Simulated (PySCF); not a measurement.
**Ionisation energy of No⁶³⁺ by level of theory**

No⁶³⁺ [Kr] 4d3 (4F) → No⁶⁴⁺ [Kr] 4d2 (3F), as a difference of total energies. Calculation: PySCF 2.14, in an even-tempered Gaussian basis (18 s from 10 bohr⁻², ratio 2.5; 14 p from 13 bohr⁻², ratio 2.5; 8 d from 13 bohr⁻², ratio 2.5; 4 f from 55 bohr⁻², ratio 2.7; 3 g from 83 bohr⁻², ratio 2.7); scalar relativity by spin-free X2C-1e. Correlated levels: outer shells: [Ar] 3d10 frozen; virtual orbitals above 40 to 60 times the deepest correlated orbital energy dropped. The calculations carry no spin-orbit coupling.

| method | ionisation energy (eV) |
| --- | --- |
| UHF | 4269.9 |
| MP2 (outer shells) | 4269.7 |
| SCS-MP2 (outer shells) | 4269.6 |
| CCSD (outer shells) | 4269.7 |
| CCSD(T) (outer shells) | 4269.7 |

Spin-orbit coupling is strong in these open shells (close to jj coupling). The scalar numbers leave it out and a first-order estimate fails, so it can dominate the gap to the real levels.

Breit and QED terms and the two-electron picture change are absent.

For comparison: 4320 ± 19 eV (theoretical estimate listed by NIST; NIST Atomic Spectra Database, ionization energies).
